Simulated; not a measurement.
Someone proposes this structure and relaxes it. BH3N (intended: SMILES [BH]N), all coordinates scaled by 0.88.

```xyz
5

B      0.7013    -0.4581     0.0157
N     -0.4269    -0.0266     0.0073
H      1.5195     0.1700    -0.0122
H     -0.6353     0.8420    -0.0208
H     -1.1586    -0.5273     0.0100
```
Charge 0, spin multiplicity 2.

The numbers are results of frozen-core CCSD(T)/def2-TZVP, unrestricted, not measurements.

After 7 energy evaluations the energy has fallen by 2.31 eV and the intended bonds are there. The end point (Cs): minimum.

Final geometry:
```xyz
5

B      0.7899    -0.5060     0.0121
N     -0.5062    -0.0212     0.0014
H      1.7686     0.1800    -0.0080
H     -0.7329     0.9658    -0.0245
H     -1.3193    -0.6186     0.0189
```

At the end point <S²> of the reference = 0.76. Bonds are judged by distance (1.2 times the sum of covalent radii, 1.32 for bridging hydrogen, 1.5 where pieces are held stiffly; atoms across a flat four-ring of two O, N, S or halogen bridges, and doubly bridged s-block atoms, are not joined).
